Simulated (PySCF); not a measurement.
Run record: geometry optimisation, In(SMe2)H3, `[H][In]([H])([H])<-[S](C)C`.

Method: PBE0-D3(BJ)/def2-SVP geometry optimisation, gas phase, def2 core potentials past Kr (PySCF 2.14.0). Start geometry: GFN2-xTB. The input is one job of a driver script: a line of settings, then coordinates in Å.

Input:
```
{"job": {"xc": "PBE0", "basis": "def2-SVP", "d3": "d3bj", "grid": 1, "maxiter": 30, "shake": 0.03, "kind": "geom"}, "charge": 0, "multiplicity": 1}
In     0.498860     0.617070    -1.894980
S      0.431970     0.668350     0.751280
C      0.921700    -1.048450     0.908480
C     -1.245260     0.469130     0.893140
H      0.516040    -1.672500     0.124650
H      0.692330    -1.380100     1.916930
H      2.093420    -1.055310     0.826850
H     -1.653540    -0.198030     0.110310
H     -1.577230     0.091630     1.951860
H     -1.801570     1.438010     0.805040
H      2.074470     0.640970    -2.189410
H     -0.413710     2.125070    -2.146210
H     -0.506850    -0.747950    -2.035740
```

Output:
```
step   0  E = -669.47509213  max force = 0.080426
step   1  E = -669.49503640  max force = 0.020461
step   2  E = -669.49657908  max force = 0.006807
step   3  E = -669.49692763  max force = 0.001725
step   4  E = -669.49696460  max force = 0.001229
step   5  E = -669.49698253  max force = 0.000866
step   6  E = -669.49698472  max force = 0.000488
step   7  E = -669.49698605  max force = 0.000335
optimisation converged
```

Energies in Eh; «max force» is the largest Cartesian gradient component in Eh/bohr.

Problem. How much energy does the optimisation release, in kcal/mol?

Solution. E(step 0) − E(last step) = 0.021894 Eh, which is 13.7 kcal/mol.

Problem. Give the first gradient maximum in eV/Å.

Solution. With 1 Eh/bohr = 51.422 eV/Å, 4.136 eV/Å.

In short: final energy -669.49699 Eh after 7 steps; dipole 4.16 D.

Problem. Give the final coordinates.

Solution. 0.120 Å rms from the input after alignment:
```
atom  x, y, z in Å
In1    0.4765    0.7327   -2.0310
S2     0.4247    0.6311    0.7187
C3     0.9628   -1.0747    0.9577
C4    -1.3543    0.4511    0.9579
H5     0.4637   -1.7405    0.2389
H6     0.7595   -1.3922    1.9902
H7     2.0462   -1.0958    0.7789
H8    -1.7703   -0.2707    0.2400
H9    -1.5661    0.1376    1.9899
H10   -1.8023    1.4379    0.7798
H11    2.2009    0.6706   -2.2445
H12   -0.3900    2.2281   -2.2161
H13   -0.4208   -0.7674   -2.1381
```

On Arm Neoverse V1, one thread, shared host with 32 logical CPUs at a one-minute load of 25, this took 53 s and 0.48 GiB of memory at its peak.
Labels such as C1 count atoms from 1, the log's own numbers from 0.
